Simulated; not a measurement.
Starting geometry of a relaxation: C2H8Ge2 (intended: SMILES C=[CH][GeH2][GeH3]), torsions set: C1-C2-Ge3-Ge4 = 0 deg, C2-Ge3-Ge4-H10 = -120 deg.

```xyz
12

C     -1.2594    -1.4689     0.0161
C      0.0633    -1.6249     0.0438
Ge     1.2323    -0.0984     0.0249
Ge    -0.0799     1.9012    -0.0507
H     -1.9095    -2.3376     0.0271
H     -1.7015    -0.4781    -0.0176
H      0.4922    -2.6212     0.0774
H      2.1024    -0.0989     1.3075
H      2.1476    -0.1648    -1.2241
H      0.2726     2.6984    -1.3324
H      0.2240     2.7656     1.1995
H     -1.5840     1.5276    -0.0715
```
Charge 0, spin multiplicity 1.

Question: Describe the outcome of relaxing it with B3LYP (VWN5)/def2-TZVP, restricted.

Answer: After 7 energy evaluations the energy has fallen by 2.68 kcal/mol and the intended bonds are there. The end point (Cs): first-order saddle, 73i cm⁻¹. The set torsions now read 0, -120°. The lowest imaginary mode moves mainly H11, H10, H12. The symmetry of the start probably held the run here.
Displaced along the imaginary mode, the structure relaxes by a further 0.54 kcal/mol and now the bonds are those of the previous point (now against before: another conformation, C–Ge–Ge–H torsions 60/180° against 0/120°). The end point (Cs): minimum. The set torsions now read 0, -60°.

Final geometry:
Bonds (Å): C1–C2 1.329, C1–H5 1.086, C1–H6 1.085, C2–Ge3 1.958, C2–H7 1.088, Ge3–Ge4 2.446, Ge3–H8 1.545, Ge3–H9 1.545, Ge4–H10 1.541, Ge4–H11 1.540, Ge4–H12 1.541; angles (°): C2–C1–H5 121.8, C2–C1–H6 122.6, H5–C1–H6 115.6, C1–C2–Ge3 125.2, C1–C2–H7 118.5, Ge3–C2–H7 116.2, C2–Ge3–Ge4 112.7, C2–Ge3–H8 109.0, C2–Ge3–H9 109.0, Ge4–Ge3–H8 109.6, Ge4–Ge3–H9 109.6, H8–Ge3–H9 106.7, Ge3–Ge4–H10 111.3, Ge3–Ge4–H11 109.6, Ge3–Ge4–H12 111.3, H10–Ge4–H11 108.2, H10–Ge4–H12 108.2, H11–Ge4–H12 108.2.

Another start of this set ends 0.55 kcal/mol lower at this level (same bonds; that end against this one: another conformation, C–C–Ge–Ge torsions 114° against 0°; C1). Bonds are judged by distance (1.2 times the sum of covalent radii, 1.32 for bridging hydrogen, 1.5 where pieces are held stiffly; atoms across a flat four-ring of two O, N, S or halogen bridges, and doubly bridged s-block atoms, are not joined).
